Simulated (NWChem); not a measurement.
System: CH7BO; SMILES of its parts B.OC

```xyz
10

B     -0.2553     1.4124     0.0115
H     -0.9113     1.3710    -1.0232
H     -0.9208     1.4135     1.0324
H      0.6689     2.2081    -0.0051
C     -0.2941    -1.1946    -0.0211
O      0.5251    -0.0322     0.0612
H     -0.8831    -1.1916    -0.9506
H     -0.9750    -1.1529     0.8367
H      0.3366    -2.0920     0.0453
H      1.1877    -0.0286    -0.6412
```
Atoms are numbered in this order, from 1.

Level: PBE0/def2-SVP (NWChem), optimised geometry, unscaled harmonic frequencies. 

```json
[
 {"frequency (cm⁻¹)": "150", "IR intensity (km/mol)": "0.3"},
 {"frequency (cm⁻¹)": "202", "IR intensity (km/mol)": "2.4"},
 {"frequency (cm⁻¹)": "287", "IR intensity (km/mol)": "8.6"},
 {"frequency (cm⁻¹)": "558", "IR intensity (km/mol)": "98.5"},
 {"frequency (cm⁻¹)": "629", "IR intensity (km/mol)": "71.1"},
 {"frequency (cm⁻¹)": "904", "IR intensity (km/mol)": "15.7"},
 {"frequency (cm⁻¹)": "938", "IR intensity (km/mol)": "49.4"},
 {"frequency (cm⁻¹)": "1063", "IR intensity (km/mol)": "81.4"},
 {"frequency (cm⁻¹)": "1136", "IR intensity (km/mol)": "85.4"},
 {"frequency (cm⁻¹)": "1146", "IR intensity (km/mol)": "21.6"},
 {"frequency (cm⁻¹)": "1160", "IR intensity (km/mol)": "3.8"},
 {"frequency (cm⁻¹)": "1185", "IR intensity (km/mol)": "18.6"},
 {"frequency (cm⁻¹)": "1192", "IR intensity (km/mol)": "33.0"},
 {"frequency (cm⁻¹)": "1357", "IR intensity (km/mol)": "35.0"},
 {"frequency (cm⁻¹)": "1451", "IR intensity (km/mol)": "6.1"},
 {"frequency (cm⁻¹)": "1465", "IR intensity (km/mol)": "7.8"},
 {"frequency (cm⁻¹)": "1482", "IR intensity (km/mol)": "12.6"},
 {"frequency (cm⁻¹)": "2446", "IR intensity (km/mol)": "69.4"},
 {"frequency (cm⁻¹)": "2530", "IR intensity (km/mol)": "216.4"},
 {"frequency (cm⁻¹)": "2563", "IR intensity (km/mol)": "205.4"},
 {"frequency (cm⁻¹)": "3071", "IR intensity (km/mol)": "23.4"},
 {"frequency (cm⁻¹)": "3179", "IR intensity (km/mol)": "9.7"},
 {"frequency (cm⁻¹)": "3215", "IR intensity (km/mol)": "1.2"},
 {"frequency (cm⁻¹)": "3859", "IR intensity (km/mol)": "127.3"}
]
```

The zero-point energy is 53.1 kcal/mol. The thermal correction to the enthalpy at 298.15 K (with zero-point energy) is 56.9 kcal/mol. The heat capacity Cv comes out as 16.3 cal/(mol K) and the entropy at 298.15 K and 1 atm (symmetry number 1) is 67.8 cal/(mol K). The dipole moment is 4.99 D.

Rigid rotor and harmonic oscillator.
